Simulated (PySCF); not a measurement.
Dipole moment and polarisability of (Me2In-mu-SbH2)2

Species: (Me2In-mu-SbH2)2, C4H16In2Sb2.
Structure used (PBE0-D3(BJ)/def2-SVP), in Å, numbered top down from 1:
```
atom  x, y, z in Å
In1   -0.7057   -0.1722    1.3706
C2    -2.4536   -1.4053    1.0339
C3     0.1017    0.7477    3.1566
Sb4   -1.1524    2.3093   -0.4576
In5    0.5920    0.0956   -1.4271
C6    -0.6470   -1.1153   -2.7254
C7     2.3676    1.2756   -1.8006
Sb8    1.6485   -1.8823    0.7296
H9    -2.5836   -1.6063   -0.0387
H10   -3.3506   -0.8893    1.4066
H11   -2.3516   -2.3643    1.5630
H12    1.0222    1.2969    2.9144
H13    0.3270   -0.0178    3.9136
H14   -0.6345    1.4520    3.5702
H15   -0.2073    3.0005    0.7919
H16   -2.3812    1.8347    0.6473
H17   -1.1309   -0.4858   -3.4866
H18   -1.4253   -1.6306   -2.1454
H19   -0.0277   -1.8698   -3.2323
H20    3.1728    0.6275   -2.1764
H21    2.1635    2.0573   -2.5473
H22    2.7039    1.7508   -0.8683
H23    1.8656   -2.2635   -0.9325
H24    2.9288   -0.7461    0.7005
```

Level: CAM-B3LYP/def2-SVPD (PySCF), static field, nuclei fixed, core orbitals frozen in the response. The polarisability tensor in these axes (au):

```
x   234.36 -32.20   2.23
y   -32.20 257.49 -14.44
z     2.23 -14.44 227.26
```

Problem. What are the eigenvalues, a third of the trace, and Δα (Δα² = ½Σ(αi − αj)² over the three pairs)?

Solution. Principal values 209.05, 226.82 and 283.24 au; mean 239.71 au = 35.52 Å³ = 39.52 × 10⁻⁴⁰ C²·m²/J; Δα = 67.10 au (28 % of the mean).

Problem. What is the dipole moment?

Solution. 0.19 D at this geometry.

Problem. What depolarisation ratio follows for Rayleigh scattering of linearly polarised light, taking the static tensor?

Solution. ρ = 3Δα²/(45ᾱ² + 4Δα²) = 13505.8/(2585642 + 18007.7) = 0.00519.

Problem. Form Σ f/ω² (atomic units) for the 10 lowest TDDFT singlets, given as eV and f, and set it beside the mean polarisability, which is this sum over all singlets: 4.53, 0.6719; 4.62, 0.0001; 4.76, 0.1743; 4.85, 0.0175; 4.98, 0.1338; 5.09, 0.0003; 5.40, 0.0142; 5.42, 0.0017; 5.61, 0.0476; 5.62, 0.0110.

Solution. They add up to 36.24 au, 15.1 % of the 239.71 au; the largest single term is 24.19 au, from the state at 4.53 eV. Terms in order: 24.19, 0.00, 5.70, 0.55, 3.99, 0.01, 0.36, 0.04, 1.12, 0.26 au. Higher excitations give the rest. The strengths listed sum to 1.073.

Problem. Estimate the molar refractivity from the static electronic polarisability.

Solution. Lorentz–Lorenz: R = (4π/3)N_A α = 2.5225 cm³/(mol·Å³) × 35.52 Å³ = 89.6 cm³/mol, in the limit of long wavelengths.

One conformer (not necessarily the lowest) at the PBE0-D3(BJ)/def2-SVP geometry, without solvent, vibrations or thermal averaging. Atoms past krypton carry effective core potentials; spin–orbit coupling is left out.

Timing: the TDDFT CAM-B3LYP/def2-SVPD run behind this (24 atoms in its input) took 2.6 min of wall time on 2 threads of Intel Xeon 6975P-C, with a peak memory of 3 GiB. The host was shared with other jobs, which can slow a run.
